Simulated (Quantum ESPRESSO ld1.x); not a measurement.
Results of a calculation; reference values are marked as such.
The aim is the manganese ion Mn+ in [Ar] 3d5 4s1. What will ld1.x (Quantum ESPRESSO 7.5) do with this input?

```
 &input
    zed=25.0,
    iswitch=1,
    rel=1,
    dft='BLYP',
    config='[Ar] 3d5 4s1 5s4',
    prefix='ld1',
    max_out_wfc=37,
    file_charge='ld1.rho',
 /
```

Answer. Refused. The program stops in el_config with "wrong occupancy:4": an s shell holds at most 2 electrons.

Output (excerpt):

```
     Program LD1 v.7.5 starts

 %%%%%%%%%%%%%%%%%%%%%%%%%%%%%%%%%%%%%%%%%%%%%%%%%%%%%%%%%%%%%%%%%%%%%%%%%%%%%%
     Error in routine el_config (8):
     wrong occupancy:4
 %%%%%%%%%%%%%%%%%%%%%%%%%%%%%%%%%%%%%%%%%%%%%%%%%%%%%%%%%%%%%%%%%%%%%%%%%%%%%%

     stopping ...
```

Run on one thread of a shared host, so times are rough (Intel(R) Xeon(R) Processor @ 2.60GHz): 0.24 s of CPU time, 0.88 s wall, peak memory 26 MiB.
